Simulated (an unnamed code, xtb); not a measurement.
System: sum formula TaO₂H₂, charge 0, multiplicity 4. The spin state was set by rule; other spins were not relaxed. SMILES: [OH][Ta][OH]

Atoms: Ta1, O2, H3, O4, H5. Bonds: Ta1-O2, Ta1-O4, O2-H3, O4-H5.

Optimised bond lengths (Å) and angles (degrees) at several levels: GFN1-xTB with xtb; wB97X-V/def2-TZVP with the unnamed code; MP2/def2-TZVP with the unnamed code. Every optimisation started from a linear (D∞h) geometry and kept that symmetry, so the 180.0° angles follow from the start; these runs do not test whether the linear form is a minimum or would bend.

```json
[
 {"coordinate": "Ta1-O2", "GFN1-xTB": "(withheld)", "wB97X-V/def2-TZVP": "1.899", "MP2/def2-TZVP": "1.907"},
 {"coordinate": "O2-H3", "GFN1-xTB": "(withheld)", "wB97X-V/def2-TZVP": "0.952", "MP2/def2-TZVP": "0.956"},
 {"coordinate": "O2-Ta1-O4", "GFN1-xTB": "180.0", "wB97X-V/def2-TZVP": "180.0", "MP2/def2-TZVP": "180.0"},
 {"coordinate": "Ta1-O2-H3", "GFN1-xTB": "180.0", "wB97X-V/def2-TZVP": "180.0", "MP2/def2-TZVP": "180.0"}
]
```

Complete the blanks.


- Ta1-O2, GFN1-xTB: 1.792
- O2-H3, GFN1-xTB: 0.960
